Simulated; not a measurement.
**Nudged elastic band run: CH₄AlFLiO, charge +1**

input.yaml

```yaml
crystal:
  periodic: [false, false, false]
  atoms:
    - { symbol: Li, position_ang: [-0.086029, 3.365609, 2.47109] }
    - { symbol: Al, position_ang: [-0.49102, 1.490578, 0.596239] }
    - { symbol: F, position_ang: [-1.511148, 1.263757, -0.693172] }
    - { symbol: O, position_ang: [0.436129, -0.203076, 0.322984] }
    - { symbol: C, position_ang: [0.174666, -1.19591, -0.718684] }
    - { symbol: H, position_ang: [1.162652, -0.483638, 0.900532] }
    - { symbol: H, position_ang: [-0.6496, -0.794747, -1.30314] }
    - { symbol: H, position_ang: [1.069845, -1.305679, -1.33172] }
    - { symbol: H, position_ang: [-0.105505, -2.136903, -0.244119] }
total_charge: 1
basis:
  gaussian: { orbitals: "6-31G*" }
hamiltonian:
  xc: pbe0
  dispersion: d4
neb:
  order_check: false
  images: 7
  f_tol: 0.05
  max_iterations: 49
  initial_path: idpp
  final_atoms:
    - { symbol: Li, position_ang: [-0.06438839, 3.3890878, 2.43951003] }
    - { symbol: Al, position_ang: [-0.61155415, 1.3571951, 0.77628621] }
    - { symbol: F, position_ang: [-1.92848074, 0.79880248, -0.06564581] }
    - { symbol: O, position_ang: [0.55861018, -0.06689203, 0.13926322] }
    - { symbol: C, position_ang: [0.20895247, -1.15792755, -0.77005796] }
    - { symbol: H, position_ang: [1.48781037, -0.12082368, 0.4108752] }
    - { symbol: H, position_ang: [0.82766499, -1.08119317, -1.66475022] }
    - { symbol: H, position_ang: [0.36253432, -2.1068749, -0.25519999] }
    - { symbol: H, position_ang: [-0.84115905, -1.01138304, -1.01027067] }
```

Launched with:

```bash
$ dft run input.yaml --threads 1 --pin off --max-ram 2048MiB --backend cpu --events-out ev --progress --plain --runs-dir out
```

Output, in part (warnings, iteration lines, the closing report on the highest movable image, with atoms numbered from 0):

```
NEB end point (image 0): max|allowed force component| = 8.504e-3 eV/Å (the criterion of neb.relax_end_points is 1.000e-2)
NEB end point (image 8): max|allowed force component| = 1.302e-2 eV/Å (the criterion of neb.relax_end_points is 1.000e-2)
NEB iter   1: max|band force component| = 5.009e-1 eV/Å  barrier→ = 0.0745 eV  barrier← = 0.0745 eV  Δτ_max = 0.0459 Å  (227 SCF iters)
NEB iter   2: max|band force component| = 3.114e-1 eV/Å  barrier→ = 0.0500 eV  barrier← = 0.0499 eV  CI = image 4  Δτ_max = 0.0301 Å  (201 SCF iters)
NEB iter   3: max|band force component| = 2.000e-1 eV/Å  barrier→ = 0.0465 eV  barrier← = 0.0465 eV  CI = image 4  Δτ_max = 0.0314 Å  (202 SCF iters)
NEB iter   4: max|band force component| = 4.247e-2 eV/Å  barrier→ = 0.0454 eV  barrier← = 0.0454 eV  CI = image 4  Δτ_max = 0.0000 Å  (376 SCF iters)
Total energy: -12654.13664489 eV, -465.0309444179 hartree
Atom 0 at    -0.497463     2.636445     3.204672 Å, force    -0.000764    -0.001157    -0.001242 eV/Å
Atom 1 at    -0.765594     0.985818     1.108525 Å, force     0.017977     0.006462     0.009379 eV/Å
Atom 2 at    -1.993943     0.386859     0.169860 Å, force    -0.008455    -0.006322    -0.008500 eV/Å
Atom 3 at     0.594138     0.013519     0.109048 Å, force    -0.020876     0.005138     0.003173 eV/Å
Atom 4 at     0.328718    -0.868958    -1.030340 Å, force    -0.008909    -0.006413    -0.008930 eV/Å
Atom 5 at     1.537733     0.063740     0.318510 Å, force     0.007834    -0.000478     0.001150 eV/Å
Atom 6 at    -0.155774    -0.280571    -1.807300 Å, force     0.004918     0.002919     0.002113 eV/Å
Atom 7 at     1.279436    -1.267929    -1.380816 Å, force     0.003459    -0.000901    -0.000870 eV/Å
Atom 8 at    -0.327260    -1.668932    -0.692150 Å, force     0.004815     0.000751     0.003728 eV/Å
Dipole moment:     0.905871     1.125148     1.542373 e Å
```

It converged. A vibrational analysis at the climbing image gives one clearly imaginary mode, 183i cm⁻¹: a first-order saddle point. Limits of this set-up: the dipole of an ion depends on the origin.

Final band (atoms are numbered from 1 in the order of the input):

```json
{"image": "0", "path coordinate (Å)": "0.00", "energy (eV)": "0.000", "dihedral Al2–O4–C5–H8 (°)": "119"}
{"image": "1", "path coordinate (Å)": "0.40", "energy (eV)": "0.005", "dihedral Al2–O4–C5–H8 (°)": "136"}
{"image": "2", "path coordinate (Å)": "0.80", "energy (eV)": "0.019", "dihedral Al2–O4–C5–H8 (°)": "153"}
{"image": "3", "path coordinate (Å)": "1.21", "energy (eV)": "0.036", "dihedral Al2–O4–C5–H8 (°)": "167"}
{"image": "4", "path coordinate (Å)": "1.61", "energy (eV)": "0.045", "dihedral Al2–O4–C5–H8 (°)": "180"}
{"image": "5", "path coordinate (Å)": "2.01", "energy (eV)": "0.037", "dihedral Al2–O4–C5–H8 (°)": "-168"}
{"image": "6", "path coordinate (Å)": "2.41", "energy (eV)": "0.020", "dihedral Al2–O4–C5–H8 (°)": "-153"}
{"image": "7", "path coordinate (Å)": "2.80", "energy (eV)": "0.006", "dihedral Al2–O4–C5–H8 (°)": "-137"}
{"image": "8", "path coordinate (Å)": "3.20", "energy (eV)": "0.000", "dihedral Al2–O4–C5–H8 (°)": "-119"}
```

Time of the run: 4 min on 1 thread of Arm Neoverse N1, with other jobs on the host, peak memory 0.17 GiB.
